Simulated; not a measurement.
The bohrium ion Bh3+, configuration [Hg] 5f14 6p5.5 6d4.5 (fractional occupations, a model configuration).

Calculated with a radial shooting solver on a logarithmic mesh with Libxc functionals: scalar-relativistic Kohn-Sham, exchange-only PBE, spin-polarised, spherical densities, point nucleus; open shells are filled with parallel spins first (spin-orbit coupling, left out, can overturn this in heavy ions).

Energy parts (hartree):
| part | energy |
|---|---|
| total | -41559.7214 |
| kinetic | 53652.1617 |
| electron-nucleus | -109481.6928 |
| Hartree | 14888.5407 |
| exchange | -618.7310 |

Orbitals (lengths in bohr, moments of r in powers of bohr; r(max) is where P^2 peaks; r(90%) holds 90 % of the orbital's charge):
| orbital | occ. | eigenvalue (hartree) | r(90%) | <r> | r(max) | <1/r> |
|---|---|---|---|---|---|---|
| 1s up | 1 | -6277.748 | 0.0201 | 0.01062 | 0.005884 | 169.8 |
| 1s down | 1 | -6277.747 | 0.0201 | 0.01062 | 0.005884 | 169.8 |
| 2s up | 1 | -1250.772 | 0.0704 | 0.04463 | 0.03729 | 39.96 |
| 2s down | 1 | -1250.767 | 0.0704 | 0.04463 | 0.03729 | 39.96 |
| 2p up | 3 | -964.1376 | 0.0725 | 0.04412 | 0.03390 | 29.46 |
| 2p down | 3 | -964.1324 | 0.0725 | 0.04412 | 0.03390 | 29.46 |
| 3s up | 1 | -331.2879 | 0.171 | 0.1161 | 0.1073 | 14.35 |
| 3s down | 1 | -331.2859 | 0.171 | 0.1161 | 0.1073 | 14.35 |
| 3p up | 3 | -254.3977 | 0.187 | 0.1247 | 0.1147 | 11.50 |
| 3p down | 3 | -254.3957 | 0.187 | 0.1247 | 0.1147 | 11.50 |
| 3d up | 5 | -204.1802 | 0.177 | 0.1146 | 0.09468 | 10.43 |
| 3d down | 5 | -204.1766 | 0.177 | 0.1146 | 0.09468 | 10.43 |
| 4s up | 1 | -92.68876 | 0.355 | 0.2482 | 0.2378 | 6.273 |
| 4s down | 1 | -92.68405 | 0.355 | 0.2482 | 0.2379 | 6.273 |
| 4p up | 3 | -67.81656 | 0.397 | 0.2758 | 0.2632 | 5.190 |
| 4p down | 3 | -67.81220 | 0.397 | 0.2758 | 0.2632 | 5.190 |
| 4d up | 5 | -48.68421 | 0.419 | 0.2847 | 0.2658 | 4.661 |
| 4d down | 5 | -48.67907 | 0.419 | 0.2847 | 0.2658 | 4.661 |
| 4f up | 7 | -30.23893 | 0.415 | 0.2720 | 0.2251 | 4.312 |
| 4f down | 7 | -30.23414 | 0.415 | 0.2720 | 0.2251 | 4.313 |
| 5s up | 1 | -23.53952 | 0.696 | 0.4951 | 0.4776 | 2.943 |
| 5s down | 1 | -23.52809 | 0.697 | 0.4952 | 0.4776 | 2.943 |
| 5p up | 3 | -15.40366 | 0.807 | 0.5696 | 0.5431 | 2.433 |
| 5p down | 3 | -15.39400 | 0.807 | 0.5697 | 0.5431 | 2.433 |
| 5d up | 5 | -8.61024 | 0.938 | 0.6492 | 0.6002 | 2.063 |
| 5d down | 5 | -8.59976 | 0.937 | 0.6487 | 0.6003 | 2.064 |
| 5f up | 7 | -2.39238 | 1.28 | 0.8318 | 0.6862 | 1.572 |
| 5f down | 7 | -2.36197 | 1.26 | 0.8222 | 0.6852 | 1.586 |
| 6s up | 1 | -4.68848 | 1.48 | 1.050 | 0.9730 | 1.285 |
| 6s down | 1 | -4.62534 | 1.47 | 1.041 | 0.9689 | 1.298 |
| 6p up | 3 | -2.68625 | 1.89 | 1.323 | 1.190 | 0.9824 |
| 6p down | 2.5 | -2.57134 | 1.87 | 1.308 | 1.178 | 0.9982 |
| 6d up | 4.5 | -1.17325 | 2.80 | 1.892 | 1.600 | 0.6686 |
| 6d down | 0 | -1.02588 | 2.86 | 1.913 | 1.584 | 0.6659 |

The highest occupied level is 6d up at -31.926 eV. The density falls to 0.001 e/bohr^3 at r = 3.67 bohr. Summed over all electrons, <r^2> = 53.31 bohr^2, which gives a Langevin (diamagnetic) susceptibility term of -42.2 x 10^-6 cm^3/mol.

Cost: the run behind this took 0.37 s (wall time) on one thread (processor not recorded).
